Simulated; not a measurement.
Problem. The mean radii <r> (bohr) of the occupied orbitals of an atom or ion are listed with their occupations. Calculated with a radial shooting solver on a logarithmic mesh with Libxc functionals: scalar-relativistic Kohn-Sham, PBE, spin-polarised, spherical densities, finite nucleus; Fermi nuclear charge, rms radius of each element as measured or else 0.836 A^(1/3) + 0.57 fm.

orbital  occ.      <r>
1s down     1  0.01240
1s up       1  0.01240
2s up       1  0.05163
2s down     1  0.05163
2p up       3  0.04888
2p down     3  0.04887
3s up       1   0.1276
3s down     1   0.1276
3p up       3   0.1307
3p down     3   0.1307
4f up       1   0.2150

Name the element and its charge. Open shells, if any, are filled with parallel spins first.

Solution. Z = 98, californium, charge +79: Cf79+ in [Ar] 4f1. The 1s radius gives Z: for a bare nucleus <r> = (2 gamma + 1)/(2Z) with gamma = sqrt(1 - (Z/c)^2), 0.01223 bohr for Z = 98, and screening makes it slightly larger (0.01240 here). The occupations add up to 19, and the charge is Z minus that.

Cost: the calculation behind this took 0.17 s of wall time on one thread (processor not recorded).
